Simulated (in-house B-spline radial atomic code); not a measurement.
Whole-atom quantities along the 71-electron series, configuration 1s2 2s2 2p6 3s2 3p6 3d10 4s2 4p6 4d10 4f14 5s2 5p6 5d3/2(3). Breit and QED terms are first order and not part of the total energy; the density at the nucleus is averaged over the nuclear charge. Computed with an all-electron radial atomic-structure program (B-spline basis): Dirac-Hartree-Fock, jj configuration that fills j = l - 1/2 first, finite nuclei.

For ions that NIST doesn't list, the configuration is carried over from the isoelectronic series.

```tsv
ion	Z	E/Z² (Eh)	Σ<r²> (bohr²)	n(0)/Z³ (bohr⁻³)	Lamb diamagnetic shielding (ppm)	repulsion over attraction	Breit energy (eV)	vacuum polarisation (eV)
Cm25+	96	-3.3733	9.4517	8.5139	14684.5	0.11753	1160.81	-280.08
Bk26+	97	-3.3928	9.085	8.9724	14955.2	0.11615	1205.95	-298.43
Cf27+	98	-3.4124	8.7395	9.4319	15230.9	0.11477	1252.51	-317.92
Es28+	99	-3.4321	8.4135	9.9444	15512.3	0.11339	1300.58	-338.8
Fm29+	100	-3.452	8.1054	10.457	15799.2	0.11202	1350.15	-360.98
Md30+	101	-3.472	7.8139	11.039	16092.6	0.11064	1401.35	-384.83
No31+	102	-3.4921	7.5378	11.661	16392.4	0.10927	1454.2	-410.33
Lr32+	103	-3.5124	7.2758	12.263	16698.2	0.10791	1508.7	-437.33
Rf33+	104	-3.5329	7.0271	12.97	17012	0.10654	1565.04	-466.51
Db34+	105	-3.5537	6.7906	13.727	17333.4	0.10517	1623.21	-497.77
Sg35+	106	-3.5746	6.5656	14.537	17662.9	0.1038	1683.31	-531.28
Bh36+	107	-3.5958	6.3513	15.407	18000.9	0.10244	1745.4	-567.21
Hs37+	108	-3.6173	6.1469	16.37	18348.3	0.10107	1809.6	-605.94
Mt38+	109	-3.6389	5.9519	17.259	18703.1	0.09971	1875.8	-646.71
Ds39+	110	-3.6608	5.7657	18.258	19068.6	0.098348	1944.29	-690.72
Rg40+	111	-3.6831	5.5876	19.42	19446	0.096979	2015.24	-738.55
```

Q: With what power of Z does the column «Breit energy (eV)» change over this range?

A: A fit of the logarithm of its size against log Z from Z = 96 to 111 has slope 3.80.

Timing: 16 timed runs behind this needed 0.69 to 1.7 s of wall time each (median 1.1 s), on one thread (processor not recorded).
